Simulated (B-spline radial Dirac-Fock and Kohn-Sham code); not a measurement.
# Binding energies of Fm⁸¹⁺

System: the Fm⁸¹⁺ ion, [Ar] 3d1; nuclear rms radius 5.8852 fm (A = 257).

Model: relaxed Dirac-Fock hole states (ΔSCF) with Breit and QED corrections and a finite nucleus. Program: an atomic code on a B-spline grid. Electron correlation is not included. Energies are counted from the vacuum level.

All terms are in eV, carry their sign (relaxation lowers the binding energy) and add up to the binding energy; ⟨r⟩ is the mean radius of the orbital in the initial state.

```csv
subshell,−ε (Koopmans),relaxation,Gaunt,retardation,self-energy,vacuum polarisation,binding energy,⟨r⟩ (bohr)
1s,150417.9,-46.87,-716.42,69.99,-484.73,137.80,149377.7,0.012
2s,34965.8,-11.14,-90.71,7.08,-85.78,23.84,34809.1,0.049
2p1/2,34092.7,-15.30,-145.90,10.51,-12.02,3.91,33933.9,0.039
2p3/2,28155.2,-10.43,-85.18,20.64,-8.61,-0.58,28071.0,0.050
3s,13623.3,-1.46,-22.71,2.36,-22.50,6.29,13585.3,0.123
3p1/2,13264.9,-1.94,-36.00,2.95,-4.08,1.21,13227.0,0.115
3p3/2,11685.9,-1.29,-21.82,6.12,-2.99,-0.16,11665.8,0.132
3d,11107.7,-1.70,-11.92,2.46,0.33,-0.17,11096.8,0.117
```

For the deepest level, K (1s), the Breit terms make up -0.433 % of the binding energy, QED -0.232 % and orbital relaxation -0.031 %.

Spin-orbit splittings: 2p 5862.9 eV, 3p 1561.2 eV.

Going to the tabulated ground configuration of the next ion removes an electron from M4,5 (3d), computed at 11096.8 eV. NIST lists 11280 ± 160 eV as the ionisation energy of this species (theoretical), +183.25 eV from the computed value. Where a p, d or f shell is open in either ion the computed value averages over both j values and all terms, while the table refers to the lowest levels; that difference holds spin-orbit splitting (largest in heavy or highly charged ions), term energies where several electrons share open shells, and correlation, and it can reach 10 % or more.
